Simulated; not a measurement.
**Nudged elastic band run: BrH$_{5}$Sn**

input.yaml

```yaml
crystal:
  periodic: [false, false, false]
  atoms:
    - { symbol: Sn, position_ang: [0.471124, 0.0, -0.293516] }
    - { symbol: H, position_ang: [0.372764, 0.0, 1.414416] }
    - { symbol: H, position_ang: [2.117961, 0.0, -0.753714] }
    - { symbol: H, position_ang: [-0.291349, 1.397942, -0.909958] }
    - { symbol: H, position_ang: [-0.291349, -1.397942, -0.909958] }
    - { symbol: Br, position_ang: [-3.580671, 0.0, 1.950037] }
    - { symbol: H, position_ang: [-2.550179, 0.0, 2.910791] }
basis:
  gaussian: { orbitals: def2-SVP }
hamiltonian:
  xc: hf
neb:
  order_check: false
  images: 7
  f_tol: 0.05
  max_iterations: 60
  final_atoms:
    - { symbol: Sn, position_ang: [-0.34965746, 1.305e-05, -0.95195326] }
    - { symbol: H, position_ang: [-0.27861295, -4.774e-05, 4.0796137] }
    - { symbol: H, position_ang: [0.88891529, 3.837e-05, 0.2130512] }
    - { symbol: H, position_ang: [-0.34823463, 1.4121548, -1.89873501] }
    - { symbol: H, position_ang: [-0.34823472, -1.4121712, -1.89867256] }
    - { symbol: Br, position_ang: [-2.51910735, 4.057e-05, 0.32332483] }
    - { symbol: H, position_ang: [-0.79676717, -2.785e-05, 3.54146909] }
  initial_path:
    images:
      - { positions_ang: [[0.471124, 0.0, -0.293516], [0.372764, 0.0, 1.414416], [2.117961, 0.0, -0.753714], [-0.291349, 1.397942, -0.909958], [-0.291349, -1.397942, -0.909958], [-3.580671, 0.0, 1.950037], [-2.550179, 0.0, 2.910791]] }
      - { positions_ang: [[0.3571811, 0.0, -0.21577333], [0.26663899, 0.0, 1.58740641], [2.00694711, 0.0, -0.69252987], [-0.41479343, 1.4034065, -0.82945661], [-0.41479343, -1.4034065, -0.82945661], [-3.37427494, 0.0, 1.67258984], [-2.1786044, 0.0, 2.71531817]] }
      - { positions_ang: [[0.24323819, 0.0, -0.13803065], [0.16051398, 0.0, 1.76039683], [1.89593321, 0.0, -0.63134574], [-0.53823786, 1.408871, -0.74895523], [-0.53823786, -1.408871, -0.74895523], [-3.16787888, 0.0, 1.39514268], [-1.80702979, 0.0, 2.51984535]] }
      - { positions_ang: [[0.12929529, 0.0, -0.06028798], [0.05438897, 0.0, 1.93338724], [1.78491932, 0.0, -0.57016162], [-0.66168229, 1.4143355, -0.66845384], [-0.66168229, -1.4143355, -0.66845384], [-2.96148281, 0.0, 1.11769552], [-1.43545519, 0.0, 2.32437252]] }
      - { positions_ang: [[0.01535239, 0.0, 0.01745469], [-0.05173605, 0.0, 2.10637765], [1.67390542, 0.0, -0.50897749], [-0.78512671, 1.4198, -0.58795245], [-0.78512671, -1.4198, -0.58795245], [-2.75508675, 0.0, 0.84024835], [-1.06388058, 0.0, 2.12889969]] }
      - { positions_ang: [[-0.07590007, 3.26e-06, -0.22489729], [-0.10845527, -1.194e-05, 2.59968667], [1.47765789, 9.59e-06, -0.32847032], [-0.67590369, 1.4178887, -0.91564809], [-0.67590372, -1.4178928, -0.91563248], [-2.6960919, 1.014e-05, 0.71101747], [-0.99710223, -6.96e-06, 2.48204204]] }
      - { positions_ang: [[-0.16715253, 6.52e-06, -0.46724928], [-0.1651745, -2.387e-05, 3.09299568], [1.28141035, 1.918e-05, -0.14796315], [-0.56668067, 1.4159774, -1.24334373], [-0.56668072, -1.4159856, -1.24331251], [-2.63709705, 2.029e-05, 0.58178659], [-0.93032388, -1.392e-05, 2.83518439]] }
      - { positions_ang: [[-0.258405, 9.78e-06, -0.70960127], [-0.22189373, -3.581e-05, 3.58630469], [1.08516282, 2.877e-05, 0.03254402], [-0.45745765, 1.4140661, -1.57103937], [-0.45745772, -1.4140784, -1.57099253], [-2.5781022, 3.043e-05, 0.45255571], [-0.86354553, -2.089e-05, 3.18832674]] }
      - { positions_ang: [[-0.34965746, 1.305e-05, -0.95195326], [-0.27861295, -4.774e-05, 4.0796137], [0.88891529, 3.837e-05, 0.2130512], [-0.34823463, 1.4121548, -1.89873501], [-0.34823472, -1.4121712, -1.89867256], [-2.51910735, 4.057e-05, 0.32332483], [-0.79676717, -2.785e-05, 3.54146909]] }
```

Command:

```bash
$ dft run input.yaml --threads 1 --pin off --max-ram 2048MiB --backend cpu --events-out ev --progress --plain --runs-dir out
```

Output, in part (warnings, iteration lines, the closing report on the highest movable image, with atoms numbered from 0):

```
NEB end point (image 0): max|allowed force component| = 2.561e-2 eV/Å (the criterion of neb.relax_end_points is 1.000e-2)
NEB end point (image 8): max|allowed force component| = 1.118e-2 eV/Å (the criterion of neb.relax_end_points is 1.000e-2)
NEB iter   1: max|band force component| = 6.229e0 eV/Å  barrier→ = 2.9969 eV  barrier← = 3.7305 eV  Δτ_max = 0.2000 Å  (295 SCF iters)
NEB iter   2: max|band force component| = 2.915e0 eV/Å  barrier→ = 2.0830 eV  barrier← = 2.8166 eV  Δτ_max = 0.2000 Å  (214 SCF iters)
NEB iter   3: max|band force component| = 1.319e0 eV/Å  barrier→ = 1.6254 eV  barrier← = 2.3591 eV  Δτ_max = 0.2000 Å  (207 SCF iters)
NEB iter   4: max|band force component| = 1.386e0 eV/Å  barrier→ = 1.4527 eV  barrier← = 2.1864 eV  Δτ_max = 0.1000 Å  (210 SCF iters)
NEB iter   5: max|band force component| = 8.057e-1 eV/Å  barrier→ = 1.4415 eV  barrier← = 2.1752 eV  Δτ_max = 0.0999 Å  (211 SCF iters)
NEB iter   6: max|band force component| = 1.635e0 eV/Å  barrier→ = 1.3909 eV  barrier← = 2.1246 eV  CI = image 3  Δτ_max = 0.2000 Å  (209 SCF iters)
NEB iter   7: max|band force component| = 1.029e0 eV/Å  barrier→ = 1.5248 eV  barrier← = 2.2584 eV  CI = image 3  Δτ_max = 0.2000 Å  (203 SCF iters)
NEB iter   8: max|band force component| = 4.103e0 eV/Å  barrier→ = 2.0655 eV  barrier← = 2.7992 eV  CI = image 3  Δτ_max = 0.1009 Å  (207 SCF iters)
NEB iter   9: max|band force component| = 3.156e0 eV/Å  barrier→ = 1.9213 eV  barrier← = 2.6550 eV  CI = image 3  Δτ_max = 0.1309 Å  (191 SCF iters)
NEB iter  10: max|band force component| = 9.669e-1 eV/Å  barrier→ = 1.7967 eV  barrier← = 2.5303 eV  CI = image 3  Δτ_max = 0.0352 Å  (191 SCF iters)
NEB iter  11: max|band force component| = 4.700e-1 eV/Å  barrier→ = 1.7582 eV  barrier← = 2.4919 eV  CI = image 3  Δτ_max = 0.0428 Å  (182 SCF iters)
NEB iter  12: max|band force component| = 7.459e-2 eV/Å  barrier→ = 1.7514 eV  barrier← = 2.4851 eV  CI = image 3  Δτ_max = 0.0238 Å  (184 SCF iters)
NEB iter  13: max|band force component| = 8.260e-2 eV/Å  barrier→ = 1.7506 eV  barrier← = 2.4842 eV  CI = image 3  Δτ_max = 0.0098 Å  (166 SCF iters)
NEB iter  14: max|band force component| = 1.706e-2 eV/Å  barrier→ = 1.7501 eV  barrier← = 2.4838 eV  CI = image 3  Δτ_max = 0.0000 Å  (387 SCF iters)
Total energy: -75872.27479762 eV, -2788.2546707377 hartree
Atom 0 at    -0.102753     0.000000    -0.156256 Å, force     0.009728    -0.000000    -0.004331 eV/Å
Atom 1 at    -0.093590    -0.000001     1.812250 Å, force     0.006515    -0.000000    -0.007910 eV/Å
Atom 2 at     1.608778     0.000001    -0.049644 Å, force    -0.000455     0.000000     0.001636 eV/Å
Atom 3 at    -0.670094     1.478237    -0.723372 Å, force    -0.004124    -0.000487     0.003950 eV/Å
Atom 4 at    -0.670093    -1.478238    -0.723371 Å, force    -0.004124     0.000487     0.003950 eV/Å
Atom 5 at    -2.851572     0.000002     1.423740 Å, force     0.006101    -0.000000    -0.002223 eV/Å
Atom 6 at    -0.972375    -0.000001     1.824751 Å, force    -0.013642     0.000000     0.004928 eV/Å
Dipole moment:     1.207269    -0.000000    -0.594395 e Å
```

The forces met the threshold. Neighbouring images differ by up to 1.4 eV, so the band resolves the path poorly. A vibrational analysis at the climbing image gives one clearly imaginary mode, 924i cm⁻¹: a first-order saddle point. The orbitals stay closed-shell, which can raise the energy where a bond breaks towards radicals; this wasn't checked here.

Final band (atoms are numbered from 1 in the order of the input):

```tsv
image	path coordinate (Å)	energy (eV)	Sn1–H2 (Å)	Br6–H7 (Å)	Sn1–Br6 (Å)
0	0.00	0.00	1.71	1.41	4.63
1	0.88	0.03	1.71	1.41	4.23
2	1.77	0.33	1.73	1.42	3.61
3	2.65	1.75	1.97	1.92	3.17
4	3.45	0.77	2.38	2.28	2.73
5	4.24	-0.23	2.92	2.58	2.55
6	5.04	-0.64	3.57	2.96	2.52
7	5.84	-0.72	4.32	3.41	2.52
8	6.63	-0.73	5.03	3.65	2.52
```

The run took 3.6 min on 1 thread of Arm Neoverse V1, on a shared host, peak memory 0.17 GiB.
